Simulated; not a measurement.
Computed with an electronic-structure code on PBE0-D4/def2-TZVP structures; ΔE is electronic, products minus reactants. CCSD(T)/CBS is the MP2 limit (def2-TZVPP, def2-QZVPP) plus CCSD(T) − MP2 in def2-TZVPP, frozen cores. This one scheme is used for every species. DFT in def2-TZVPP. B3LYP here is the variant with VWN-RPA as its local correlation; programs differ in this. For Ge outer-core shells are correlated without core-valence functions, which leaves a few kJ/mol of doubt a bond. Scalar relativity is left out up to krypton. One conformer a species, not always the lowest.

`[BH2][GeH2][CH3]` + `[OH][AlH][Cl]` → `[CH3][GeH2][AlH][Cl]` + `BO`  (redistribution)

| level | ΔE (eV) |
| --- | --- |
| PBE0-D4 | -0.55 |
| ωB97M-V | -0.46 |
| r2SCAN | -0.45 |
| PBE0 | -0.54 |
| B3LYP | -0.47 |
| SCS-MP2/def2-TZVPP | -0.38 |
| MP2/CBS(def2) | -0.38 |
| CCSD/CBS(def2) | -0.38 |

Question: What does CCSD(T)/CBS give? (Estimate.)

Answer: the program gave: -0.41 eV. The listed levels differ from it by -0.14, -0.05, -0.04, -0.13, -0.06, 0.03, 0.03, 0.03 eV.

Largest T1 diagnostic among the species: 0.014.

In def2-TZVPP, CCSD(T) changes the Hartree–Fock value by −0.06 eV (the triples alone add −0.03 eV) and MP2 changes it by −0.04 eV. From PBE to PBE0 (25 % exact exchange), in def2-TZVPP and without D4, ΔE moves by +0.04 eV.

CCSD(T)/CBS has its own doubt, a few kJ/mol and more with outer-core shells, so smaller differences from it don't rank the levels.

Wall times of runs on species here (5 to 10 atoms): PBE0-D4/def2-TZVPP single point (4 runs), 0.65 to 4.2 s each on 2 to 4 threads; CCSD(T)/def2-QZVPP single point (2 runs), 37 s to 3.2 min each on 2 threads. They ran on Intel Xeon 6975P-C or Intel Xeon Platinum 8259CL (where recorded). Some hosts were shared, so the times are rough. The program was a development build.
